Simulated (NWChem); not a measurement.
```
                SMILES  formula  geometry optimised at
-  -------------------  -------  ---------------------
A  [CH3][Bi]([CH3])[F]  C2H6BiF          PBE0/def2-SVP
B         [Cl][Zn][SH]   ZnHSCl          PBE0/def2-SVP
C               CB(C)F   C2H6BF          PBE0/def2-SVP
D  [CH3][Ga]([CH3])[F]  C2H6FGa          PBE0/def2-SVP
```

### Question
Rank by static isotropic polarisability, lowest first, as NWChem gives it at PBE0/def2-SVPD; def2 core potentials past Kr. Flexible species stand in one conformer each, which need not be the lowest.

### Answer
C (40.3 bohr³), D (52.4 bohr³), B (59.4 bohr³), A (73.7 bohr³)
